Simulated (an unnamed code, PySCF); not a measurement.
CH8F2N2Si2 (SMILES CN([SiH2]N)[SiH](F)F), singlet, geometry from GFN2-xTB, with bond 11-5 at 1.8 times its length. Base run: CASSCF(4,5)/STO-3G run with PySCF.

The PySCF input:
```python
from pyscf import gto, scf, mcscf
import numpy

mol = gto.M(
    atom='''
Si    1.23829381   -0.79595173    0.03433322
F     0.97064801   -1.36461725    1.49867624
F     2.57596438    0.06350826    0.23467499
N    -0.07126454    0.18204842   -0.45649703
C     0.11207445    0.98084993   -1.65941311
Si   -1.53083382    0.47846065    0.48554276
N    -2.92843591    0.68652007   -0.49232345
H     1.56468327   -1.88725968   -0.85246347
H     0.80640336    0.49505718   -2.34314007
H     0.50914659    1.96989792   -1.41800050
H    -1.60694684    1.20905964   -2.57553841
H    -1.39125110    1.74056634    1.21342483
H    -1.74345259   -0.72372919    1.27475395
H    -3.11674634    1.56468083   -0.94419338
H    -3.28434043   -0.07706922   -1.04221266
''',
    basis='sto-3g',
    verbose=4,
)

mf = scf.RHF(mol)
mf.kernel()
mc = mcscf.CASSCF(mf, 5, 4)
mc.fix_spin_(ss=0.0)
mc.kernel()
occ = numpy.linalg.eigvalsh(mc.fcisolver.make_rdm1(mc.ci, mc.ncas, mc.nelecas))[::-1]
ss = mc.fcisolver.spin_square(mc.ci, mc.ncas, mc.nelecas)[0]
print('natural occupations', occ.round(4), ' <S^2>', round(ss, 4))
```

Programs used: unnamed code, PySCF; a row that names a program was run with it.

Variants of this job, named by their change:

```tsv
change	ΔE vs base (kcal/mol)	natural occupations	<S^2> of the state	outcome
base	0.000	1.98 1.72 0.28 0.01 0.00	0.00	converged
active space = 8 electrons, 8 orbitals	-	-	-	not converged
fix_spin_ = off	0.000	1.98 1.72 0.28 0.01 0.00	0.00	converged
state_average = 2 states	19.10	-	-	converged
active space = 8 electrons, 9 orbitals	[?]	[?]	0.00	converged
code = unnamed	-2.05	-	-	converged
active space = 10 electrons, 9 orbitals	-	-	-	not converged
active space = 6 electrons, 6 orbitals	-13.76	1.98 1.98 1.73 0.27 0.02 0.02	0.00	converged
orbitals = fixed (CASCI); correction = SC-NEVPT2	[?]	[?]	0.00	converged
conv_tol = 1e-5	0.314	1.98 1.72 0.28 0.01 0.00	0.00	converged
correction = SC-NEVPT2	-141.1	1.98 1.72 0.28 0.01 0.00	0.00	converged
```

Q: Some entries are withheld; supply them.

A: 
- active space = 8 electrons, 9 orbitals, ΔE vs base (kcal/mol): -16.47
- active space = 8 electrons, 9 orbitals, natural occupations: 1.99 1.98 1.98 1.72 0.28 0.02 0.02 0.01 0.00
- orbitals = fixed (CASCI); correction = SC-NEVPT2, ΔE vs base (kcal/mol): -136.5
- orbitals = fixed (CASCI); correction = SC-NEVPT2, natural occupations: 2.00 1.90 0.10 0.00 0.00

Active orbitals are taken around the Fermi level unless the row says otherwise; CASSCF can end in different local minima, and two programs can end on different orbitals. State-averaged rows give the lowest state.
